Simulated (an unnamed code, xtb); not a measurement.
# Ranking isomers of C3H5KZn

6 gas-phase structures of C3H5KZn, found in a search over its isomers (lower ones may exist). Each was relaxed with GFN2-xTB; where two conformers were screened, the lower at r2SCAN-D4/def2-SVP is listed:

A. `[K][Zn][CH]1CC1`, a singlet
B. a singlet given by its coordinates
C. `C/C=[CH]/[Zn][K]`, a singlet
D. `C/C=[CH]\[Zn][K]`, a singlet
E. a singlet given by its coordinates
F. `C=[C](C)[Zn][K]`, a singlet

E (Å):

```yaml
atoms:
  - { symbol: C, position_ang: [-0.4384, -0.1263, 3.0875] }
  - { symbol: C, position_ang: [0.6567, 0.6889, 3.0514] }
  - { symbol: C, position_ang: [1.0990, 1.4445, 1.9514] }
  - { symbol: K, position_ang: [0.5392, -2.7570, 1.7363] }
  - { symbol: Zn, position_ang: [1.8932, -0.3625, 0.8803] }
  - { symbol: H, position_ang: [-1.2290, 0.0097, 2.3583] }
  - { symbol: H, position_ang: [1.3309, 0.6397, 3.9087] }
  - { symbol: H, position_ang: [-0.7318, -0.5949, 4.0172] }
  - { symbol: H, position_ang: [1.7987, 2.2411, 2.1714] }
  - { symbol: H, position_ang: [0.3235, 1.7445, 1.2488] }
```

Close contacts (Å): C1–C2 1.37, C1–K4 3.11, C2–C3 1.41, C3–Zn5 2.25, K4–Zn5 2.88, C1–H6 1.08, C1–H8 1.08, C2–H7 1.09, C3–H9 1.08, C3–H10 1.09.

B (Å):

```yaml
atoms:
  - { symbol: C, position_ang: [-2.1345, 0.9635, 0.2453] }
  - { symbol: C, position_ang: [-0.8219, 1.2234, 0.9522] }
  - { symbol: C, position_ang: [-0.5126, 2.2596, 1.7546] }
  - { symbol: K, position_ang: [1.8478, 2.1532, 2.7586] }
  - { symbol: Zn, position_ang: [0.9898, 3.2817, 0.2467] }
  - { symbol: H, position_ang: [-1.9888, 0.8678, -0.8343] }
  - { symbol: H, position_ang: [-2.8370, 1.7764, 0.4295] }
  - { symbol: H, position_ang: [-2.5867, 0.0334, 0.5982] }
  - { symbol: H, position_ang: [-0.0663, 0.4585, 0.7207] }
  - { symbol: H, position_ang: [-1.4076, 2.9189, 1.8578] }
```

Close contacts (Å): C1–C2 1.51, C2–C3 1.35, C2–K4 3.35, C3–K4 2.57, C3–Zn5 2.36, K4–Zn5 2.88, C1–H6 1.09, C1–H7 1.09, C1–H8 1.09, C2–H9 1.10, C3–H10 1.12.

Question: Which do you expect lowest at r2SCAN-D4/def2-SVP, and how would the others follow?

Answer: Calculated order at r2SCAN-D4/def2-SVP: E (0.000), D (0.399), F (0.482), C (0.499), B (0.774), A (0.786) eV. Less than 1 kcal/mol parts F and C; B and A, so the order within those pairs means little.

Energies above the lowest of each column, in eV; the last columns are at PBE0-D3(BJ)/def2-SVP geometries and were run for some of them only (a dash: not run or not comparable):

| structure | GFN2-xTB | HF/STO-3G | r2SCAN-D4/def2-SVP | PBE0-D3(BJ)/def2-SVP | CCSD(T)/def2-SVP + ΔMP2/def2-TZVPP |
| --- | --- | --- | --- | --- | --- |
| E | 0.000 | 0.617 | 0.000 | 0.000 | 0.000 |
| D | 0.551 | 0.514 | 0.399 | 0.250 | 0.205 |
| F | 0.513 | 0.486 | 0.482 | 0.278 | 0.215 |
| C | 0.531 | 0.189 | 0.499 | 0.257 | 0.187 |
| B | 0.926 | 0.977 | 0.774 | 0.623 | – |
| A | 0.326 | 0.000 | 0.786 | – | – |

CCSD(T)/def2-SVP + ΔMP2/def2-TZVPP puts E lowest of those it was run on; HF/STO-3G picks A. CCSD(T)/def2-SVP + ΔMP2/def2-TZVPP orders those it was run on as E (0.000), C (0.187), D (0.205), F (0.215) eV. Less than 1 kcal/mol parts C and D; D and F, so the order within those pairs means little. Some further structures that were screened fall inside this span and aren't listed. Frequencies (PBE0-D3(BJ)/def2-SVP) were run for C, D, E, F alone. ΔMP2 is the change of the MP2 energy from the smaller to the larger basis.

Over these structures GFN2-xTB departs from r2SCAN-D4/def2-SVP by 0.148 eV on average once a common shift is removed. The r2SCAN-D4/def2-SVP energy: about 3.6 s on a shared host. (unnamed code, xtb 6.7.1.)

Hardware used for the timed runs behind this: 2 threads of Arm Neoverse V1. The machines were shared with other jobs. The unnamed code was a development build.
